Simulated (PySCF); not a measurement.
**Computed properties of TiOCl2, SMILES [O]=[Ti]([Cl])[Cl], multiplicity 1**

TiOCl2, SMILES [Cl][Ti](=[O])[Cl], multiplicity 1. Geometry: TPSSh-D3(BJ)/def2-SVP. The spin state was assumed, not searched. The values are those of a single conformer. All values are computed for the isolated molecule unless a solvent is named; none is compared with measurement here.

**Structure.** The optimised structure has Cs symmetry. All 6 harmonic modes at TPSSh-D3(BJ)/def2-SVP (PySCF) are real, so it is a minimum. With heavy atoms numbered as in [Ti:1](=[O:2])([Cl:3])[Cl:4], the shortest bond between them is Ti1–O2 at 1.587 Å and the longest Ti1–Cl4 at 2.223 Å.

**Vibrations.** The strongest infrared lines (harmonic, unscaled, degenerate partners summed) lie at 1119 cm⁻¹ (192 km/mol, O 74 %, Ti 26 %), 519 cm⁻¹ (159 km/mol, Ti 61 %, Cl 37 %), 33 cm⁻¹ (65 km/mol, Ti 56 %, Cl 22 %, O 22 %). The softest mode is at 33 cm⁻¹ and the zero-point energy is 3.4 kcal/mol.

**Electronic structure.** r2SCAN/def2-TZVPD (PySCF) places the frontier levels at -8.27 and -4.82 eV, a gap of 3.45 eV, and gives a dipole moment of 1.31 D and a mean polarisability of 64.8 bohr³. PBE/def2-TZVPD (PySCF) at the same geometry gives -7.92 and -4.92 eV, so its gap is 0.45 eV narrower. An orbital gap is neither the optical nor the fundamental gap.

**Excitations.** TDA-ωB97X/def2-SVPD (PySCF) has S1 at 4.06 eV (305 nm, f = 0.000, dark); the most intense of the 10 singlets computed lies at 4.77 eV (f = 0.02). T1 (TDA) is at 3.99 eV, 0.07 eV under S1. TDA-PBE/def2-SVPD (PySCF) puts S1 at 2.98 eV. With TDA-ωB97X no vertical singlet excitation falls in the visible range (under 3.1 eV), while the TDA-PBE S1 lies just inside it.
